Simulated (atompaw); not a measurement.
# Cutoff test, Mn (Z = 25), PAW (atompaw)

* Element: Mn (Z = 25)
* Generator: atompaw 4.2.0.5
* Type: PAW
* Functional: PBE
* Relativity: non-relativistic
* Frozen core: [Ne]
* Valence charge: 15
* Reference configuration: 3s2 3p6 3d5 4s1.5 4p0.5
* Partial waves: 3s (bound): rc 1.00 bohr; 4s (bound): rc 1.30 bohr; 3p (bound): rc 1.55 bohr; 4p (bound): rc 1.80 bohr; 3d (bound): rc 1.80 bohr; 3d channel at -0.05 Ry: rc 1.80 bohr
* Local potential: vpsmatchnc scheme with l = 3 at 0 Ry, radius 1.50 bohr
* Core correction: smooth core density matched at 0.90 bohr
* Augmentation charge: besselshape compensation charge, radius 1.55 bohr; PAW radius 1.80 bohr; waves and projectors: custom polynom2 7 10 vanderbiltortho

The pseudo-atom Hamiltonian at the reference potential is diagonalised in spherical Bessel functions j_l(qr) that vanish at 20 bohr, with q² up to the cutoff. All-electron valence levels (Ry): 3s -6.2483, 4s -0.4069, 3p -4.0510, 4p -0.1311, 3d -0.5738.

Problem. How do the lowest levels (Ry) of each channel move with the cutoff, and are there ghosts?

Solution.

```
cutoff (Ry)     s #1     s #2     p #1     p #2     d #1    d #2    f #1  Σ f·Δε (mRy)
          8  -5.3270  -0.3411  -1.7629  -0.0745   0.0286  0.0951  0.0938       18709.9
         18  -6.2149  -0.4057  -4.0166  -0.1307  -0.5573  0.0387  0.0938         357.9
         30  -6.2456  -0.4067  -4.0498  -0.1311  -0.5733  0.0387  0.0938          15.3
         50  -6.2476  -0.4068  -4.0503  -0.1311  -0.5735  0.0387  0.0938           7.4
         80  -6.2479  -0.4068  -4.0504  -0.1311  -0.5736  0.0387  0.0938           5.1
        120  -6.2481  -0.4068  -4.0506  -0.1311  -0.5737  0.0387  0.0938           3.4
        180  -6.2482  -0.4068  -4.0508  -0.1311  -0.5738  0.0387  0.0938           1.4
        300  -6.2483  -0.4068  -4.0509  -0.1311  -0.5738  0.0387  0.0938           0.2
        400  -6.2483  -0.4068  -4.0509  -0.1311  -0.5738  0.0387  0.0938           0.0
```

Result: no extra level below or beside the all-electron valence levels (s, p, d, f tested); 10 mRy is reached at 45 Ry and 1 mRy at 230 Ry.

Timing: the atompaw run behind this took 0.82 s of wall time on one thread (processor not recorded).
